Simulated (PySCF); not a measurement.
Input for PySCF:
```python
from pyscf import gto, scf, dft

mol = gto.M(
    atom='''
As   -0.00081235   -0.00009111    0.04565690
H    -0.80100351   -1.13200543   -0.51889760
H    -0.56717943    1.26907846   -0.50994607
H     1.39499045   -0.13406654   -0.47783411
''',
    basis='def2-tzvp',
    charge=1,
    spin=1,
    verbose=4,
)

mf = dft.UKS(mol)
mf.xc = 'b3lyp5'
mf.kernel()
```

Q: What does this run give for the Mulliken (on the basis functions themselves) charges in atom order, nuclear repulsion energy, number of basis functions, HOMO energy, total energy, <S^2>?

A: 
The Mulliken (on the basis functions themselves) charges in atom order is As1 0.38, H2 0.21, H3 0.21, H4 0.21 and the nuclear repulsion energy is 35.6596 Eh. The number of basis functions is 66, the HOMO energy comes out as -15.42 eV and the total energy comes out as -2237.2107 Eh. The <S^2> is 0.751.

These values belong to the state on which the SCF converged, which isn't shown to be the lowest.
